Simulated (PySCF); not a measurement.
A PySCF script (with the pyscf-properties extension) for the NMR shieldings of `[Se](C)[SiH2]C1CN(C)C1`, C₅H₁₃NSeSi, on a GFN2-xTB geometry:

```python
import basis_set_exchange as bse
import numpy as np
from pyscf import gto, dft
from pyscf.prop import nmr

atoms = """
C     3.362344    0.837168    1.091388
Se    1.403142    0.711916    0.947605
Si    1.353029   -0.722299   -0.793354
C    -0.505855   -0.964117   -1.069568
C    -1.201141   -1.206969    0.273224
N    -1.299221    0.244571    0.410643
C    -2.430275    0.801628    1.102203
C    -1.215337    0.392890   -1.040840
H     3.775642   -0.146150    1.296267
H     3.593191    1.511364    1.911016
H     3.770782    1.229702    0.164817
H     1.982014   -0.156219   -1.992853
H     1.997530   -2.000384   -0.467677
H    -0.758829   -1.635469   -1.885659
H    -0.638093   -1.693523    1.072464
H    -2.180778   -1.694680    0.165977
H    -2.376452    0.517870    2.152237
H    -2.388217    1.887450    1.029862
H    -3.388455    0.453233    0.686167
H    -0.665167    1.277994   -1.367439
H    -2.198774    0.370970   -1.532250
"""
names = dict.fromkeys(["C", "Se", "Si", "N", "H"], "pcSseg-1")
basis = {el: gto.basis.parse(bse.get_basis(n, elements=[el], fmt="nwchem")) for el, n in names.items()}
mol = gto.M(atom=atoms, basis=basis, charge=0, verbose=0)
mf = dft.RKS(mol, xc="PBE0")
mf.grids.level = 2
mf.grids.alignment = dft.numint.BLKSIZE   # the property module wants whole blocks of grid points
mf.conv_tol = 1e-9
mf.kernel()

calc = nmr.RKS(mf)   # GIAO
C = mf.mo_coeff
Co = C[:, mf.mo_occ > 0]
resp = mf.gen_response(singlet=True, hermi=2)
def vind(x):   # induced exchange potential for any number of trial vectors
    d = np.einsum("pi,xij,qj->xpq", C, 2 * x.reshape(-1, C.shape[1], Co.shape[1]), Co, optimize=True)
    return np.einsum("xpq,pi,qj->xij", resp(d - d.transpose(0, 2, 1)), C, Co, optimize=True).ravel()
mo1, _ = nmr.rhf.solve_mo1(calc, with_cphf=vind)
sigma = calc.kernel(mo1)
for i, s in enumerate(sigma):   # ppm
    print("%2d %-2s %9.2f" % (i, mol.atom_pure_symbol(i), np.trace(s) / 3))
```

Problem. What are the results?

Solution. 
```
 0 C     179.16
 1 Se   2112.82
 2 Si    363.65
 3 C     172.49
 4 C     127.15
 5 N     215.46
 6 C     142.51
 7 C     127.14
 8 H      30.01
 9 H      30.30
10 H      30.01
11 H      26.79
12 H      26.79
13 H      30.28
14 H      28.46
15 H      28.87
16 H      29.35
17 H      29.35
18 H      29.92
19 H      28.46
20 H      28.87
```

These numbers come from an equivalent density-fitted implementation of the same equations, which agrees with the script to about 0.01 ppm for H and up to a few tenths of a ppm for heavy atoms, so last digits may differ.

Relativistic effects, spin–orbit coupling among them, are left out; they matter for Se and for the light atoms bonded to it.

Size and cost of the density-fitted run: 232 basis functions, 110 s wall time on 1 thread of an Arm Neoverse N1, shared host; peak memory 1.1 GiB.
